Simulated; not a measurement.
`C[Se][SiH2]O` + `O[SiH](O)S` → `O[SiH2]S[SiH](O)O` + `C[SeH]`  (ligand exchange at the Si–Se bond)

Computed with an electronic-structure code on PBE0-D4/def2-TZVP structures; ΔE is electronic, products minus reactants. CBS: MP2 limit from def2 TZ/QZ plus the TZ coupled-cluster correction, frozen cores. Functionals use def2-TZVPP. B3LYP here is the variant with VWN-RPA as its local correlation; programs differ in this. For Se outer-core shells are correlated without core-valence functions, which leaves a few kJ/mol of doubt a bond. Scalar relativity is left out up to krypton. One conformer a species, not always the lowest.

`C[Se][SiH2]O`:

Z-matrix (Å, degrees):
```
C
Se 1 1.959
H 1 1.088 2 109.8
H 1 1.088 2 110.2 3 -122.4
H 1 1.088 2 106.5 3 118.7
Si 2 2.251 1 96.6 3 59.9
O 6 1.649 2 110.4 1 -62.2
H 6 1.484 2 105.3 1 176.8
H 6 1.490 2 111.0 1 57.4
H 7 0.958 6 116.6 2 140.6
```

`O[SiH](O)S`:

```xyz
8

O    -0.641   -0.946    0.930
Si   -0.042   -0.290   -0.450
O     1.569   -0.525   -0.402
S    -0.663    1.748   -0.618
H    -1.517   -0.661    1.194
H    -0.534   -0.924   -1.690
H     1.995   -0.507    0.457
H    -0.168    2.105    0.580
```

`O[SiH2]S[SiH](O)O`:

```xyz
12

O    -1.844   -1.233    0.603
Si   -0.903   -1.615   -0.678
S     1.146   -1.032   -0.370
Si    0.741    1.035   -0.062
O    -0.322    1.272    1.172
O     2.143    1.782    0.313
H    -1.726   -0.338    0.945
H    -1.382   -0.952   -1.917
H    -0.898   -3.085   -0.825
H     0.057    1.621   -1.232
H     0.026    1.144    2.058
H     2.963    1.402   -0.007
```

`C[SeH]`:

```xyz
6

C     0.310    0.444    0.067
Se   -0.179   -1.266   -0.730
H    -0.463    1.187   -0.117
H     1.231    0.752   -0.426
H     0.494    0.331    1.133
H    -1.394   -1.449    0.073
```

(1) Is it downhill or uphill in electronic energy at CCSD(T)/CBS, and by how much? (Best estimate.)

(2) What do these levels give: PBE0-D4, B3LYP-D4, ωB97M-V, PBE, PBE0, MP2/def2-TZVPP, SCS-MP2/def2-TZVPP, CCSD(T)/def2-TZVPP, MP2/def2-QZVPP, SCS-MP2/def2-QZVPP, HF/CBS(def2), MP2/CBS(def2)? (Estimate.)

Largest T1 diagnostic among the species: 0.012.

## Answers

(1) Computed: Downhill: ΔE = -16.7 kJ/mol.

(2) Computed: PBE0-D4 -19.8, B3LYP-D4 -19.6, ωB97M-V -20.6, PBE -16.4, PBE0 -16.8, MP2/def2-TZVPP -19.3, SCS-MP2/def2-TZVPP -17.6, CCSD(T)/def2-TZVPP -19.0, MP2/def2-QZVPP -18.0, SCS-MP2/def2-QZVPP -16.6, HF/CBS(def2) -11.7, MP2/CBS(def2) -17.0 kJ/mol.

The D4 term adds −5.4 kJ/mol with B3LYP and −3.0 kJ/mol with PBE0; it sums over pairs of atoms, weighted by their polarisabilities, and B3LYP, whose exchange is more repulsive, gets the larger term. In def2-TZVPP, CCSD(T) changes the Hartree–Fock value by −7.2 kJ/mol (the triples alone add −1.9 kJ/mol) and MP2 changes it by −7.6 kJ/mol.

Wall times of runs on species here (6 to 12 atoms): PBE0-D4/def2-TZVPP single point (4 runs), 1.5 to 3.3 s each on 2 to 4 threads, plus one NVIDIA H100 GPU for one of the runs; B3LYP-D4/def2-TZVPP single point (4 runs), 2 to 5.5 s each on 2 to 4 threads, plus one NVIDIA H100 GPU for one of the runs; wB97M-V/def2-TZVPP single point (4 runs), 7 to 14 s each on 2 to 4 threads, plus one NVIDIA H100 GPU for one of the runs; MP2/def2-QZVPP single point (4 runs), 8 to 19 s each on 2 to 4 threads, plus one NVIDIA H100 GPU for one of the runs; PBE0-D4/def2-TZVP relaxation (4 runs), 9.5 to 58 s each on 2 to 4 threads, plus one NVIDIA H100 GPU for one of the runs; PBE0-D4/def2-TZVP vibrational analysis (2 runs), 43 s to 1.8 min each on 2 threads. They ran on various AMD EPYC and Arm Neoverse processors (where recorded). Some hosts and some GPUs were shared, and the program was a development build.
